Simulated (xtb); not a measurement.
xtb input (GFN1-xTB):

```bash
xtb mol.xyz --gfn 1 --sp --chrg 0 --uhf 2
```
mol.xyz:
```
2

Se    -0.00000000    -0.00000000    -1.09408869
Se     0.00000000     0.00000000     1.09408869
```

Output:

```
           -------------------------------------------------
          |                Calculation Setup                |
           -------------------------------------------------

           -------------------------------------------------
          |                 G F N 1 - x T B                 |
           -------------------------------------------------

        Reference                      10.1021/acs.jctc.7b00118
      * Hamiltonian:
        H0-scaling (s, p, d)           1.850000    2.250000    2.000000
        zeta-weighting                 0.000000
      * Dispersion:
        s8                             2.400000
        a1                             0.630000
        a2                             5.000000
        s9                             0.000000
      * Repulsion:
        kExp                           1.500000
        rExp                           1.000000
      * Coulomb:
        alpha                          2.000000
        third order                    atomic
        anisotropic                    false
      * Halogen bond correction:
        rad-scale                      1.300000
        damping                        0.440000

          ...................................................
          :                      SETUP                      :
          :.................................................:
          :  # basis functions                  20          :
          :  # atomic orbitals                  18          :
          :  # shells                            6          :
          :  # electrons                        12          :
          :  # halogen bonds                     0          :
          :  max. iterations                   250          :
          :  Hamiltonian                  GFN1-xTB          :
          :  restarted?                      false          :
          :  GBSA solvation                  false          :
          :  PC potential                    false          :
          :  electronic temp.          300.0000000     K    :
          :  accuracy                    1.0000000          :
          :  -> integral cutoff          0.2500000E+02      :
          :  -> integral neglect         0.1000000E-07      :
          :  -> SCF convergence          0.1000000E-05 Eh   :
          :  -> wf. convergence          0.2000000E-04 e    :
          :  Broyden damping             0.4000000          :
          :  net charge                          0          :
          :  unpaired electrons                  2          :
          ...................................................

 iter      E             dE          RMSdq      gap      omega  full diag
   1     -6.6458114 -0.664581E+01  0.345E-01    3.54       0.0  T
   2     -6.6458114 -0.245501E-07  0.207E-01    3.54       1.0  T
   3     -6.6458114 -0.135503E-07  0.806E-04    3.54      87.7  T
   4     -6.6458114 -0.762945E-12  0.450E-04    3.54     157.3  T
   5     -6.6458114 -0.356160E-12  0.993E-12    3.54  100000.0  T
   6     -6.6458114  0.888178E-15  0.364E-12    3.54  100000.0  T

   *** convergence criteria satisfied after 6 iterations ***

         #    Occupation            Energy/Eh            Energy/eV
      -------------------------------------------------------------
         1        2.0000           -0.8698932             -23.6710
         2        2.0000           -0.8365360             -22.7633
         3        2.0000           -0.4475426             -12.1783
         4        2.0000           -0.4201958             -11.4341
         5        2.0000           -0.4201958             -11.4341
         6        1.0000           -0.3348970              -9.1130
         7        1.0000           -0.3348970              -9.1130 (HOMO)
         8                         -0.2047448              -5.5714 (LUMO)
         9                         -0.0355996              -0.9687
        10                         -0.0355996              -0.9687
        11                         -0.0252747              -0.6878
        12                         -0.0252747              -0.6878
       ...                                ...                  ...
        18                          0.4930229              13.4158
      -------------------------------------------------------------
                  HL-Gap            0.1301522 Eh            3.5416 eV
             Fermi-level           -0.3236836 Eh           -8.8079 eV

 transition dipole moment (au) for excitation:           6           7
     X       Y       Z
  -0.0000   0.0000  -0.0000  total (au/Debye):    0.000   0.000
 dE (eV)             :    0.000
 oscillator strength :  0.10207E-45

 SCC (total)                   0 d,  0 h,  0 min,  0.006 sec
 SCC setup                      ...        0 min,  0.000 sec (  2.950%)
 Dispersion                     ...        0 min,  0.000 sec (  1.161%)
 classical contributions        ...        0 min,  0.000 sec (  0.739%)
 integral evaluation            ...        0 min,  0.002 sec ( 33.347%)
 iterations                     ...        0 min,  0.001 sec ( 23.206%)
 molecular gradient             ...        0 min,  0.001 sec ( 12.722%)
 printout                       ...        0 min,  0.002 sec ( 25.301%)

         :::::::::::::::::::::::::::::::::::::::::::::::::::::
         ::                     SUMMARY                     ::
         :::::::::::::::::::::::::::::::::::::::::::::::::::::
         :: total energy              -6.640521892418 Eh    ::
         :: gradient norm              0.010184175990 Eh/a0 ::
         :: HOMO-LUMO gap              3.541621237799 eV    ::
         ::.................................................::
         :: SCC energy                -6.645811414279 Eh    ::
         :: -> electrostatic           0.000004294475 Eh    ::
         :: repulsion energy           0.005751067272 Eh    ::
         :: dispersion energy         -0.000461545411 Eh    ::
         :: halogen bond corr.         0.000000000000 Eh    ::
         :: add. restraining           0.000000000000 Eh    ::
         :: total charge               0.000000000000 e     ::
         :::::::::::::::::::::::::::::::::::::::::::::::::::::

           -------------------------------------------------
          |                Property Printout                |
           -------------------------------------------------

    * Orbital Energies and Occupations

         #    Occupation            Energy/Eh            Energy/eV
      -------------------------------------------------------------
         1        2.0000           -0.8698932             -23.6710
         2        2.0000           -0.8365360             -22.7633
         3        2.0000           -0.4475426             -12.1783
         4        2.0000           -0.4201958             -11.4341
         5        2.0000           -0.4201958             -11.4341
         6        1.0000           -0.3348970              -9.1130
         7        1.0000           -0.3348970              -9.1130 (HOMO)
         8                         -0.2047448              -5.5714 (LUMO)
         9                         -0.0355996              -0.9687
        10                         -0.0355996              -0.9687
        11                         -0.0252747              -0.6878
        12                         -0.0252747              -0.6878
        13                         -0.0242044              -0.6586
        14                         -0.0242044              -0.6586
        15                          0.0187350               0.5098
        16                          0.0563829               1.5343
        17                          0.0563829               1.5343
        18                          0.4930229              13.4158
      -------------------------------------------------------------
                  HL-Gap            0.1301522 Eh            3.5416 eV
Note: The following floating-point exceptions are signalling: IEEE_DENORMAL
normal termination of xtb
             Fermi-level           -0.3236836 Eh           -8.8079 eV

  Mulliken/CM5 charges         n(s)   n(p)   n(d)
     1Se   -0.00000 -0.00000   1.983  3.989  0.028
     2Se    0.00000  0.00000   1.983  3.989  0.028

Wiberg/Mayer (AO) data.
largest (>0.10) Wiberg bond orders for each atom

 ---------------------------------------------------------------------------
     #   Z sym  total        # sym  WBO       # sym  WBO       # sym  WBO
 ---------------------------------------------------------------------------
     1  34 Se   2.114 --     2 Se   2.114
     2  34 Se   2.114 --     1 Se   2.114
 ---------------------------------------------------------------------------

Topologies differ in total number of bonds
Writing topology from bond orders to xtbtopo.mol

 dipole moment from electron density (au)
     X       Y       Z
  -0.0000  -0.0000   0.0000  total (Debye):    0.000

           -------------------------------------------------
          | TOTAL ENERGY               -6.640521892418 Eh   |
          | GRADIENT NORM               0.010184175990 Eh/α |
          | HOMO-LUMO GAP               3.541621237799 eV   |
           -------------------------------------------------

------------------------------------------------------------------------
------------------------------------------------------------------------
 total:
 SCF:
```
